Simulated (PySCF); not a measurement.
## Telling isomers of C2H12N2OSi3 apart by NMR

Averaged over atoms made equivalent by symmetry, fast rotation or ring inversion, in vacuum, one computed conformer, non-relativistic. Shielding tensors at PBE0/pcSseg-1 (GIAO); coordinates at the GFN2-xTB level; PySCF 2.14.0 with density-fitted response routines.

Scale: 1H (σref 31.72) and 13C (σref 186.93) against TMS (reference shieldings calculated alike). Where no couplings were computed, multiplicities follow the n + 1 count of equivalent neighbours, and m marks all less simple cases (inequivalent or close neighbours, rings, F or P nearby). Shifts are as computed. Against solution values, carbons near 30 ppm lie about +3 ppm off and those near 130 ppm about +5 ppm. Of 1211 compounds with measured shifts, 218 miss one by over three times the rms of a fit or turn the order of signals round; such compounds aren't used in these exercises. OH and NH positions are gas-phase values without hydrogen bonding to other molecules.

(1) Tabulate the signals of `CC(=O)[Si@H](N)N([SiH3])[SiH3]`, `CN1C[Si@](N)(O[SiH3])[SiH2]1`, `CN(C=O)[SiH2]N([SiH3])[SiH3]` and their relative energies.

(2) What is the quickest way to tell CC(=O)[Si@H](N)N([SiH3])[SiH3] from CN1C[Si@](N)(O[SiH3])[SiH2]1?

(3) What is the quickest way to tell CN1C[Si@](N)(O[SiH3])[SiH2]1 from CN(C=O)[SiH2]N([SiH3])[SiH3]?

(4) What is the quickest way to tell CC(=O)[Si@H](N)N([SiH3])[SiH3] from CN(C=O)[SiH2]N([SiH3])[SiH3]?

Answers

(1) 
```tsv
SMILES	carbon types	δC	δH	E rel. (kcal/mol)
CC(=O)[Si@H](N)N([SiH3])[SiH3]	1×C 1×CH3	251.5, 38.4	4.96 (s, 1H), 4.79 (s, 6H), 2.63 (s, 3H), 1.10 (br s, 2H)	11.0
CN1C[Si@](N)(O[SiH3])[SiH2]1	1×CH2 1×CH3	63.6, 41.7	5.61 (m, 1H), 5.49 (m, 1H), 5.21 (s, 3H), 3.22 (m, 1H), 2.99 (m, 1H), 2.72 (s, 3H), 0.55 (br s, 2H)	0.0
CN(C=O)[SiH2]N([SiH3])[SiH3]	1×CH 1×CH3	174.0, 28.0	8.50 (s, 1H), 5.16 (s, 2H), 4.85 (s, 6H), 2.99 (s, 3H)	8.7
```

Energies are electronic energies at PBE0/pcSseg-1 on these geometries, without zero-point or thermal terms, each for the one conformer computed, which needn't be the lowest.

(2) Both give the same number of carbon signals, but DEPT or the intensities differ. The first has a carbonyl carbon (C) at 251.5 ppm, the second an sp3 CH2 bonded to N and Si at 63.6 ppm. In the proton spectra the most deshielded non-exchanging signals are 4.96 (s, 1H) and 5.61 (m, 1H).

(3) Both give the same number of carbon signals, but DEPT or the intensities differ. The first has an sp3 CH2 bonded to N and Si at 63.6 ppm, the second an amide carbonyl carbon (CH) at 174.0 ppm. In the proton spectra the most deshielded non-exchanging signals are 5.61 (m, 1H) and 8.50 (s, 1H).

(4) Both give the same number of carbon signals, but DEPT or the intensities differ. The first has a carbonyl carbon (C) at 251.5 ppm, the second an amide carbonyl carbon (CH) at 174.0 ppm. In the proton spectra the most deshielded non-exchanging signals are 4.96 (s, 1H) and 8.50 (s, 1H).

Cost: 3 timed runs behind this (PBE0/pcSseg-1 NMR shielding; inputs of 20 atoms) took 57 s to 1.7 min of wall time each, on one thread of various Arm Neoverse processors. The hosts were shared, so the times are rough.
